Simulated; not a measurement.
All-electron atom: Br+ in [Ar] 3d10 4s2 4p3 5p1 (not the ground configuration). Calculated with a radial shooting solver on a logarithmic mesh with Libxc functionals: Dirac Kohn-Sham, exchange-only B88, spin-unpolarised, spherical densities, point nucleus; open shells fill j = l - 1/2 first.

Normalised radial functions P(r) = r R(r) (large component), r in bohr:

```
   r/bohr * 3d3/2, o 4p1/2, + 5p1/2 (the largest magnitude, 1.3, reaches the edge; | marks zero, & curves that meet)
 0.001437                             &
 0.001673                             &
 0.001932                             &
 0.002249                             &
 0.002618                             &
 0.003024                             &
  0.00352                             &
 0.004098                             &
 0.004733                             &
  0.00551                             &
 0.006414                             &
 0.007467                             &
 0.008624                             &
  0.01004                             &
  0.01169                             &
   0.0135                             &o
  0.01571                             &o
  0.01829                             &o
  0.02113                             &o
  0.02459                             &o
  0.02863                             *+o
  0.03307                             *+o
   0.0385                             |&o
  0.04481                             |& o
  0.05176                             |& o
  0.06025                             |+* o
  0.07014                             | & o
  0.08101                             | +* o
  0.09431                             | +  &
   0.1098                             | +  o*
   0.1268                             |+  o   *
   0.1476                             |+ o      *
   0.1718                             |+o          *
      0.2                             &               *
    0.231                           o+|                  *
    0.269                        o  + |                     *
   0.3131                       o   + |                        *
   0.3616                     o    +  |                         *
    0.421                     o    +  |                          *
   0.4901                      o    + |                          *
    0.566                        o  + |                        *
   0.6589                            o+                     *
    0.767                             |+ o               *
   0.8858                             |  +   o       *
    1.031                             |   +      o*
    1.201                             |    +  *      o
    1.387                             |    +*         o
    1.614                             |  *+            o
    1.879                             | *+            o
     2.17                             |&            o
    2.526                           + *          o
    2.941                        +    *       o
    3.397                      +      *    o
    3.954                    +        *  o
    4.603                   +         * o
    5.359                   +         *o
    6.189                    +        &
    7.205                      +      &
    8.388                        +    &
    9.687                          +  &
    11.28                           + &
    13.13                            +&
    15.16                             &
    17.65                             &
```

3d3/2: eigenvalue -84.174 eV, 0 radial nodes, <r> = 0.587 bohr, 90 % of the charge inside 0.968 bohr. 4p1/2: eigenvalue -22.049 eV, 2 radial nodes at r = 0.198, 0.692 bohr, <r> = 1.86 bohr, 90 % of the charge inside 2.79 bohr. 5p1/2: eigenvalue -5.059 eV, 3 radial nodes at r = 0.197, 0.678, 2.27 bohr, <r> = 5.44 bohr, 90 % of the charge inside 7.89 bohr.

Timing: the run behind this took 0.12 s (wall time) on one thread (processor not recorded).
